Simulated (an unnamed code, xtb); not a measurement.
PBE against PBE0 for CH6OSi2 (SMILES O=C([SiH3])[SiH3]), multiplicity 1. Each level is taken at its own relaxed geometries (xtb for GFN2-xTB; the unnamed code for the rest; where no basis is named, def2-TZVP; DFT functionals carry a dispersion term only where D3 is named).

The structure compared is the lowest at PBE0 among those that both levels reach and that pass the checks made (modes over 15 cm⁻¹, clear bonding, no singlet with degenerate open orbitals and, where defined, T1 under 0.022 for singlets or 0.03 for open shells and <S²> within 0.1 of the pure value). Its geometry at PBE:

```xyz
10

O      0.2938    -1.3181    -1.5296
C      0.1177    -0.5274    -0.6121
Si    -1.6841    -0.2369     0.0984
Si     1.6371     0.4479     0.1464
H     -2.7033    -0.6656    -0.9036
H     -1.8014    -1.0519     1.3489
H     -1.8556     1.2058     0.4609
H      2.9106    -0.2596    -0.1762
H      1.4564     0.5884     1.6262
H      1.6287     1.8172    -0.4591
```
Charge 0, spin multiplicity 1.

```tsv
quantity	GFN2-xTB	PBE	PBE0
C2v saddle (mode on H atoms) above the C2 minimum (kcal/mol)	-	0.1	[?]
mean C–Si bond (Å)	1.933	1.958	[?]
mean O–C bond (Å)	1.217	1.224	[?]
mean Si–H bond (Å)	1.461	1.496	[?]
highest mode (cm⁻¹)	2327	2191	[?]
harmonic zero-point energy (kcal/mol)	34.70	34.48	[?]
```

**Question.** Estimate the withheld PBE0 values from the levels shown.

**Answer.** 
- C2v saddle (mode on H atoms) above the C2 minimum (kcal/mol), PBE0: 0.1
- mean C–Si bond (Å), PBE0: 1.943
- mean O–C bond (Å), PBE0: 1.212
- mean Si–H bond (Å), PBE0: 1.486
- highest mode (cm⁻¹), PBE0: 2255
- harmonic zero-point energy (kcal/mol), PBE0: 35.83

PBE − PBE0: C2v saddle (mode on H atoms) above the C2 minimum (kcal/mol) 0.0; mean C–Si bond (Å) +0.015; mean O–C bond (Å) +0.012; mean Si–H bond (Å) +0.010; highest mode (cm⁻¹) -64; harmonic zero-point energy (kcal/mol) -1.35.

A dash: that level gave no like point that passes the checks.

Energy differences are electronic, without zero-point terms. The ab initio and DFT runs are restricted. Only some starts were tried; other isomers or loose complexes may lie lower. Modes are matched by rank, not by symmetry. 

PBE0 is itself an approximate functional, so these are differences between two approximations. Differences are taken before rounding.
Bonds are judged by distance (1.2 times the sum of covalent radii, 1.32 for bridging hydrogen, 1.5 where pieces are held stiffly; atoms across a flat four-ring of two O, N, S or halogen bridges, and doubly bridged s-block atoms, are not joined).
